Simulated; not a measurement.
All-electron atom: neutral neptunium in [Rn] 5f4 6d1 7s2.

All-electron calculation, scalar-relativistic Kohn-Sham, exchange-only B88, spin-polarised, spherical densities, finite nucleus; open shells are filled with parallel spins first (spin-orbit coupling, left out, can overturn this in heavy ions); Fermi nuclear charge, rms radius 5.7436 fm. Program: a radial shooting solver on a logarithmic mesh with Libxc functionals.

Energy parts (hartree):
part                   energy
total             -28744.6002
kinetic            33917.6252
electron-nucleus  -72864.7056
Hartree            10679.6314
exchange            -477.1512

Orbitals (lengths in bohr, moments of r in powers of bohr):
orbital  occ.  eigenvalue (hartree)      <r^2>   <1/r>
1s up       1             -4374.390  0.0002540   125.0
1s down     1             -4374.390  0.0002540   125.0
2s up       1             -821.4037   0.003789   29.47
2s down     1             -821.4031   0.003789   29.47
2p up       3             -680.3710   0.003404   24.49
2p down     3             -680.3705   0.003404   24.49
3s up       1             -208.1446    0.02426   10.86
3s down     1             -208.1306    0.02426   10.86
3p up       3             -169.0769    0.02611   9.458
3p down     3             -169.0623    0.02611   9.459
3d up       5             -135.6138    0.02176   8.765
3d down     5             -135.6023    0.02176   8.765
4s up       1             -53.37371     0.1118   4.743
4s down     1             -53.36409     0.1118   4.742
4p up       3             -40.60912     0.1308   4.163
4p down     3             -40.60100     0.1308   4.163
4d up       5             -27.91749     0.1425   3.760
4d down     5             -27.90853     0.1425   3.760
4f up       7             -14.53730     0.1412   3.418
4f down     7             -14.52322     0.1410   3.418
5s up       1             -11.93350     0.4772   2.145
5s down     1             -11.88292     0.4754   2.150
5p up       3              -7.96902     0.6081   1.847
5p down     3              -7.90154     0.6051   1.853
5d up       5              -3.83572     0.8455   1.534
5d down     5              -3.75008     0.8403   1.540
5f up       4              -0.15615      2.482  0.9592
5f down     0              -0.06089      2.773  0.9433
6s up       1              -1.83392      2.302  0.9191
6s down     1              -1.73423      2.322  0.9146
6p up       3              -0.87983      3.562  0.7273
6p down     3              -0.79393      3.643  0.7189
6d up       1              -0.07541      12.50  0.4074
6d down     0              -0.02938      19.43  0.3530
7s up       1              -0.14801      17.94  0.3155
7s down     1              -0.11529      20.93  0.2930

The highest occupied level is 6d up at -2.052 eV. The density falls to 0.001 e/bohr^3 at r = 5.35 bohr. Spin moment in Bohr magnetons: 5.

Cost: the run behind this took 0.35 s of wall time on one thread (processor not recorded).
